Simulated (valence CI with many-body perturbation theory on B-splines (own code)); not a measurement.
# E1 line list for Db XXIII

Level of theory: relativistic CI+MBPT: five valence electrons over a frozen Dirac-Fock core [Xe] 4f14 5d10, a basis of 7 s, 7 p, 7 d, 7 f, 4 g, 2 h functions for each j, with the one-electron correlation potential Σ1 (screened to all orders), the two-electron term Σ2, the three-electron term Σ3, Breit, model QED; selected single and double excitations, second order for the rest, scaled by the run's own slope (own B-spline code, finite nucleus).

No measured levels were compared; by estimate terms of the open shell hold to a few per cent of their energy, and close levels can change places; configurations with another count of f electrons can be misplaced by thousands of cm⁻¹. Among the levels kept, up to 1200 cm⁻¹ of a level comes from second order outside the variational space, and about a tenth of that is noise between levels of different J, which matters for small intervals. The start configuration was taken from a lighter ion of the sequence.

Lines 201 to 250 of 551 in falling wavelength, among levels below 270180 cm⁻¹, chosen from the strongest by gf and those to the six lowest levels. Wavelengths and rates use the calculated energies, so an error of 2000 cm⁻¹ moves a line at 73.08 nm by 1.5 % and its rate by three times that or more. Electric multipoles are in the length gauge, E1 and E2 with the static RPA response of the core. Weak lines are less certain than strong ones. Lines between different terms over intervals too small for the method are left out, as are lines whose strength nearly cancels. Where a level lies close to another of its J and parity, the split of strength between their lines is uncertain. The highest levels of a list are the least certain.

Levels are named by their leading jj configuration (3d3/2^4 stands for four electrons in 3d with j = 3/2), which in mixed levels can hold well under half, so a name can repeat and another be missing. Letters in brackets count levels of one name in rising energy.

| λ vac (nm) | Upper | Lower | A (s⁻¹) | S (a.u.) with core polarisation | S without |
| --- | --- | --- | --- | --- | --- |
| 73.08 | (5f5/2^3 5f7/2 6s) J=3/2 [b] | (5f5/2^3 6s^2) J=5/2 | 6.68e+05 | 5.15e-04 | 7.36e-04 |
| 72.97 | (5f5/2 5f7/2^3 6s) J=7/2 [a] | (5f5/2 5f7/2^2 6s^2) J=7/2 [b] | 3.63e+05 | 5.57e-04 | 8.08e-04 |
| 72.94 | (5f5/2^3 5f7/2 6s) J=7/2 [e] | (5f5/2^2 5f7/2 6s^2) J=7/2 [a] | 3.92e+05 | 6.00e-04 | 8.78e-04 |
| 72.75 | (5f5/2^2 5f7/2^2 6s) J=11/2 [h] | (5f5/2 5f7/2^2 6s^2) J=9/2 [a] | 2.68e+05 | 6.12e-04 | 8.97e-04 |
| 72.43 | (5f5/2^2 5f7/2^2 6s) J=9/2 [c] | (5f5/2^2 5f7/2 6s^2) J=11/2 [b] | 1.99e+05 | 3.74e-04 | 5.43e-04 |
| 72.32 | (5f5/2^2 5f7/2^2 6s) J=11/2 [i] | (5f5/2 5f7/2^2 6s^2) J=11/2 [a] | 1.78e+05 | 3.98e-04 | 5.70e-04 |
| 72.18 | (5f5/2^3 5f7/2 6s) J=5/2 [c] | (5f5/2^3 6s^2) J=5/2 | 8.93e+05 | 9.95e-04 | 1.45e-03 |
| 72.17 | (5f5/2 5f7/2^3 6s) J=11/2 [a] | (5f5/2 5f7/2^2 6s^2) J=11/2 [b] | 4.05e+05 | 9.02e-04 | 1.31e-03 |
| 72.13 | (5f5/2^2 5f7/2^2 6s) J=9/2 [h] | (5f5/2 5f7/2^2 6s^2) J=9/2 [a] | 3.81e+05 | 7.06e-04 | 1.03e-03 |
| 72.13 | (5f5/2^2 5f7/2^2 6s) J=5/2 [i] | (5f5/2 5f7/2^2 6s^2) J=5/2 [a] | 4.43e+05 | 4.92e-04 | 7.20e-04 |
| 72.09 | (5f5/2 5f7/2^3 6s) J=1/2 | (5f5/2 5f7/2^2 6s^2) J=1/2 | 1.17e+06 | 4.33e-04 | 6.34e-04 |
| 72.06 | (5f5/2^2 5f7/2^2 6s) J=13/2 [g] | (5f5/2 5f7/2^2 6s^2) J=11/2 [b] | 9.68e+05 | 2.50e-03 | 3.66e-03 |
| 72.06 | (5f5/2 5f7/2^3 6s) J=3/2 [a] | (5f5/2 5f7/2^2 6s^2) J=1/2 | 5.31e+05 | 3.92e-04 | 5.77e-04 |
| 72.05 | (5f5/2 5f7/2^3 6s) J=9/2 [a] | (5f5/2 5f7/2^2 6s^2) J=9/2 [b] | 4.68e+05 | 8.63e-04 | 1.25e-03 |
| 71.95 | (5f5/2^2 5f7/2^2 6s) J=7/2 [g] | (5f5/2 5f7/2^2 6s^2) J=7/2 [a] | 6.16e+05 | 9.06e-04 | 1.33e-03 |
| 71.88 | (5f5/2 5f7/2^3 6s) J=5/2 [b] | (5f5/2 5f7/2^2 6s^2) J=3/2 [b] | 3.82e+05 | 4.20e-04 | 6.18e-04 |
| 71.79 | (5f5/2 5f7/2^3 6s) J=17/2 [b] | (5f5/2 5f7/2^2 6s^2) J=17/2 | 3.99e+05 | 1.31e-03 | 1.90e-03 |
| 71.78 | (5f5/2^3 5f7/2 6s) J=7/2 [e] | (5f5/2^2 5f7/2 6s^2) J=5/2 [a] | 3.22e+05 | 4.71e-04 | 6.85e-04 |
| 71.68 | (5f5/2 5f7/2^3 6s) J=7/2 [a] | (5f5/2 5f7/2^2 6s^2) J=5/2 [a] | 5.61e+05 | 8.15e-04 | 1.21e-03 |
| 71.68 | (5f5/2^2 5f7/2^2 6s) J=5/2 [a] | (5f5/2^2 5f7/2 6s^2) J=5/2 [a] | 6.97e+05 | 7.60e-04 | 1.11e-03 |
| 71.54 | (5f5/2^2 5f7/2^2 6s) J=9/2 [d] | (5f5/2^2 5f7/2 6s^2) J=11/2 [b] | 5.32e+05 | 9.61e-04 | 1.39e-03 |
| 71.15 | (5f5/2 5f7/2^3 6s) J=5/2 [a] | (5f5/2 5f7/2^2 6s^2) J=5/2 [a] | 6.10e+05 | 6.50e-04 | 9.52e-04 |
| 70.92 | (5f5/2^2 5f7/2^2 6s) J=9/2 [k] | (5f5/2 5f7/2^2 6s^2) J=7/2 [b] | 1.04e+06 | 1.83e-03 | 2.67e-03 |
| 70.69 | (5f5/2 5f7/2^3 6s) J=11/2 [a] | (5f5/2 5f7/2^2 6s^2) J=9/2 [b] | 1.43e+05 | 2.99e-04 | 4.32e-04 |
| 70.49 | (5f5/2 5f7/2^3 6s) J=5/2 [c] | (5f5/2 5f7/2^2 6s^2) J=3/2 [b] | 9.49e+05 | 9.84e-04 | 1.43e-03 |
| 70.32 | (5f5/2^2 5f7/2^2 6s) J=7/2 [j] | (5f5/2 5f7/2^2 6s^2) J=7/2 [b] | 3.14e+05 | 4.31e-04 | 6.34e-04 |
| 70.30 | (5f5/2^2 5f7/2^2 6s) J=9/2 [i] | (5f5/2 5f7/2^2 6s^2) J=7/2 [a] | 2.00e+05 | 3.42e-04 | 4.96e-04 |
| 70.05 | (5f5/2^2 5f7/2^2 6s) J=7/2 [b] | (5f5/2^2 5f7/2 6s^2) J=7/2 [b] | 2.38e+05 | 3.23e-04 | 4.72e-04 |
| 69.99 | (5f5/2^2 5f7/2^2 6s) J=11/2 [i] | (5f5/2 5f7/2^2 6s^2) J=9/2 [a] | 2.55e+05 | 5.18e-04 | 7.54e-04 |
| 69.83 | (5f5/2^2 5f7/2^2 6s) J=9/2 [j] | (5f5/2 5f7/2^2 6s^2) J=11/2 [a] | 2.70e+05 | 4.53e-04 | 6.62e-04 |
| 69.73 | (5f5/2^2 5f7/2^2 6s) J=5/2 [d] | (5f5/2^2 5f7/2 6s^2) J=7/2 [b] | 9.21e+05 | 9.25e-04 | 1.33e-03 |
| 69.65 | (5f5/2^2 5f7/2^2 6s) J=15/2 [e] | (5f5/2 5f7/2^2 6s^2) J=15/2 | 7.28e+05 | 1.94e-03 | 2.84e-03 |
| 69.64 | (5f5/2^2 5f7/2^2 6s) J=13/2 [h] | (5f5/2 5f7/2^2 6s^2) J=11/2 [b] | 3.46e+05 | 8.08e-04 | 1.19e-03 |
| 69.43 | (5f5/2 5f7/2^3 6s) J=15/2 [c] | (5f5/2 5f7/2^2 6s^2) J=13/2 [b] | 6.10e+05 | 1.61e-03 | 2.38e-03 |
| 69.42 | (5f5/2^3 5f7/2 6s) J=13/2 [c] | (5f5/2^2 5f7/2 6s^2) J=13/2 | 8.05e+04 | 1.86e-04 | 2.70e-04 |
| 69.35 | (5f5/2^2 5f7/2^2 6s) J=17/2 [d] | (5f5/2 5f7/2^2 6s^2) J=15/2 | 1.63e+06 | 4.83e-03 | 7.03e-03 |
| 69.28 | (5f5/2^3 5f7/2 6s) J=9/2 [e] | (5f5/2^2 5f7/2 6s^2) J=9/2 [a] | 5.73e+05 | 9.40e-04 | 1.37e-03 |
| 69.26 | (5f5/2^2 5f7/2^2 6s) J=17/2 [b] | (5f5/2^2 5f7/2 6s^2) J=15/2 | 5.18e+05 | 1.53e-03 | 2.23e-03 |
| 69.15 | (5f5/2^2 5f7/2^2 6s) J=11/2 [j] | (5f5/2 5f7/2^2 6s^2) J=9/2 [a] | 1.81e+05 | 3.54e-04 | 5.12e-04 |
| 69.06 | (5f5/2^3 5f7/2 6s) J=7/2 [d] | (5f5/2^2 5f7/2 6s^2) J=9/2 [a] | 1.38e+05 | 1.80e-04 | 2.66e-04 |
| 69.00 | (5f5/2^2 5f7/2^2 6s) J=11/2 [b] | (5f5/2^2 5f7/2 6s^2) J=9/2 [a] | 1.23e+05 | 2.40e-04 | 3.50e-04 |
| 68.99 | (5f5/2^2 5f7/2^2 6s) J=11/2 [g] | (5f5/2 5f7/2^2 6s^2) J=13/2 [a] | 1.57e+05 | 3.05e-04 | 4.46e-04 |
| 68.96 | (5f5/2^2 5f7/2^2 6s) J=5/2 [b] | (5f5/2^2 5f7/2 6s^2) J=3/2 [a] | 4.56e+05 | 4.43e-04 | 6.46e-04 |
| 68.77 | (5f5/2^3 5f7/2 6s) J=9/2 [a] | (5f5/2^3 6s^2) J=9/2 | 1.48e+05 | 2.37e-04 | 3.48e-04 |
| 68.75 | (5f5/2 5f7/2^3 6s) J=7/2 [d] | (5f5/2 5f7/2^2 6s^2) J=5/2 [b] | 6.74e+05 | 8.65e-04 | 1.25e-03 |
| 68.66 | (5f5/2^2 5f7/2^2 6s) J=7/2 [d] | (5f5/2^2 5f7/2 6s^2) J=5/2 [b] | 4.60e+05 | 5.88e-04 | 8.65e-04 |
| 68.58 | (5f5/2^3 5f7/2 6s) J=7/2 [e] | (5f5/2^2 5f7/2 6s^2) J=9/2 [a] | 1.15e+05 | 1.47e-04 | 2.15e-04 |
| 68.45 | (5f5/2 5f7/2^3 6s) J=9/2 [b] | (5f5/2 5f7/2^2 6s^2) J=11/2 [b] | 4.14e+05 | 6.55e-04 | 9.63e-04 |
| 68.17 | (5f5/2^2 5f7/2^2 6s) J=1/2 [d] | (5f5/2 5f7/2^2 6s^2) J=3/2 [b] | 1.38e+06 | 4.30e-04 | 6.27e-04 |
| 68.14 | (5f5/2^2 5f7/2^2 6s) J=11/2 [f] | (5f5/2^2 5f7/2 6s^2) J=11/2 [b] | 5.02e+05 | 9.40e-04 | 1.35e-03 |

Time and hardware: the run behind this took 32 min (wall time) on one thread of Intel Xeon at 2.3 GHz. The host was shared, so the time is rough.
